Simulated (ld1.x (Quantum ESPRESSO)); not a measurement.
**PBE ultrasoft dataset for Sm (Z = 62), scalar-relativistic all-electron reference.**

```
Element                 : Sm (Z = 62)
Generator               : ld1.x (Quantum ESPRESSO) 7.5
Type                    : ultrasoft
Functional              : PBE
Relativity              : scalar-relativistic
Frozen core             : [Kr] 4d10
Valence charge          : 16
Reference configuration : 4f6 5s2 5p6 5d0.5 6s1.5 6p0
Partial waves           : 5s (bound): rcut 1.85, rcutus 2.30 bohr; 6s (bound): rcut 1.85, rcutus 2.30 bohr; 5p (bound): rcut 2.25, rcutus 2.90 bohr; 6p (bound, empty): rcut 2.25, rcutus 2.90 bohr; 5d (bound): rcut 3.30, rcutus 3.70 bohr; 5d channel at 0.8 Ry: rcut 3.30, rcutus 3.70 bohr; 4f (bound): rcut 1.00, rcutus 1.25 bohr; 4f channel at 2.3 Ry: rcut 1.00, rcutus 1.25 bohr
Local potential         : all-electron potential smoothed inside 2.65 bohr (lloc = -1)
Core correction         : a·sin(br)/r model core, default radius (core density twice the valence density)
Augmentation charge     : PSQ, radius 0.95 bohr
```

All-electron outer shells of the reference configuration (PBE, scalar-relativistic, ld1.x):

| shell | level (eV) | outermost node (bohr) | outermost maximum (bohr) |
| --- | --- | --- | --- |
| 4p | -246.92 | 0.30 | 0.56 |
| 4d | -128.24 | 0.28 | 0.59 |
| 5s | -42.65 | 0.69 | 1.27 |
| 5p | -22.65 | 0.73 | 1.43 |
| 6s | -3.37 | 1.70 | 3.71 |
| 4f | -1.90 | – | 0.61 |
| 5d | -1.36 | 0.84 | 2.22 |
| 6p | -1.11 | 2.07 | 5.13 |

(1) Is the overlap operator S = 1 + Σ q|β⟩⟨β| positive definite (Bessel basis up to 400 Ry)?

## Answers

(1) No: its lowest eigenvalue is -3.285, in the d channel, so the generalised eigenproblem breaks down once the basis is large enough.

Test run stopped at test 1 of 7 (negative rho).

The ghost test of this file was not conclusive. Its overlap operator is not positive definite in a basis up to 400 Ry (lowest eigenvalue s -0.05, p -2.40, d -3.29), so the file is unfit for use: the generalised eigenproblem breaks down once the basis is large enough, and its test numbers describe a broken file.

The calculation behind this took 3 s of wall time on one thread (processor not recorded).
